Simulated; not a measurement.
Values are calculated unless marked as measured or tabulated.
V V, 19 electrons, occupied as [Ar] 4f1 (not the ground configuration).

Level of theory: scalar-relativistic Kohn-Sham, r2SCAN, spin-polarised, spherical densities, finite nucleus; open shells are filled with parallel spins first; meta-GGA in the generalised Kohn-Sham scheme; Fermi nuclear charge, rms radius 3.6002 fm (a radial shooting solver on a logarithmic mesh with Libxc functionals).

Energy parts (hartree):
total: -944.08265
kinetic: 953.05417
electron-nucleus: -2199.50363
Hartree: 345.60909
exchange-correlation: -43.24228

Orbitals (lengths in bohr, moments of r in powers of bohr; <r^-3> diverges for s and p1/2; r(max) is where P^2 peaks):
| orbital | occ. | eigenvalue (hartree) | <r> | r(max) | <r^-3> | <r^2> |
|---|---|---|---|---|---|---|
| 1s up | 1 | -200.5379 | 0.06646 | 0.04350 | - | 0.005942 |
| 1s down | 1 | -200.5381 | 0.06646 | 0.04350 | - | 0.005942 |
| 2s up | 1 | -25.12849 | 0.3072 | 0.2552 | - | 0.1115 |
| 2s down | 1 | -25.12858 | 0.3072 | 0.2552 | - | 0.1115 |
| 2p up | 3 | -21.37493 | 0.2736 | 0.2083 | 311.0 | 0.09220 |
| 2p down | 3 | -21.37511 | 0.2736 | 0.2083 | 311.0 | 0.09220 |
| 3s up | 1 | -5.07363 | 0.9068 | 0.8026 | - | 0.9403 |
| 3s down | 1 | -5.07284 | 0.9068 | 0.8025 | - | 0.9404 |
| 3p up | 3 | -4.02914 | 0.9453 | 0.8192 | 41.89 | 1.037 |
| 3p down | 3 | -4.02668 | 0.9437 | 0.8189 | 42.00 | 1.033 |
| 4f up | 1 | -0.69208 | 3.444 | 3.074 | 0.06273 | 13.31 |

The highest occupied level is 4f up at -18.833 eV. Spin moment in Bohr magnetons: 1. The spin density at the nucleus is -0.01359 e/bohr^3 (1s 0.00513, 2s -0.00211, 3s -0.01662). Summed over all electrons, <r^2> = 22.19 bohr^2, which gives a Langevin (diamagnetic) susceptibility term of -17.6 x 10^-6 cm^3/mol. The electron density at the nucleus is 9942 e/bohr^3 (large components only). The density falls to 0.001 e/bohr^3 at r = 4.24 bohr.

Run time: the calculation behind this took 0.11 s of wall time on one thread (processor not recorded).
